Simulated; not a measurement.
Correlation energies from several functionals, in hartree. Species: Be+ [He] 2s1; Ne3+ [He] 2s2 2p3; K+ [Ar]. Calculated with a radial shooting solver on a logarithmic mesh with Libxc functionals: non-relativistic Kohn-Sham, r2SCAN, spin-polarised, spherical densities, point nucleus; meta-GGA in the generalised Kohn-Sham scheme. Every spin shell is full or empty, so the densities are truly spherical. Functionals are evaluated on that one density, not self-consistently.

\begin{tabular}{lrrr}
functional & Be+ & Ne3+ & K+ \\ \hline
PW92 & -0.17278 & -0.51027 & -1.4714 \\
VWN5 & -0.17362 & -0.51321 & -1.4781 \\
PZ & -0.17200 & -0.50130 & -1.4689 \\
Wigner & -0.10842 & -0.28102 & -0.93974 \\
PBE & -0.054085 & -0.19943 & -0.72571 \\
LYP & -0.061422 & -0.22653 & -0.77158 \\
P86 & -0.054968 & -0.22271 & -0.82399 \\
AM05 & -0.15111 & -0.45645 & -1.3386 \\
OP (B88) & -0.068532 & -0.22995 & -0.74935 \\
revTPSS & -0.055089 & -0.21184 & -0.74645 \\
r2SCAN & -0.050192 & -0.20244 & -0.71561 \\
B95 & -0.062160 & -0.23422 & -0.85044 \\
Tao-Mo & -0.037161 & -0.17287 & -0.67130 \\
\end{tabular}

Cost: 3 timed runs behind this took 0.1 to 0.13 s of wall time each, on one thread (processor not recorded).
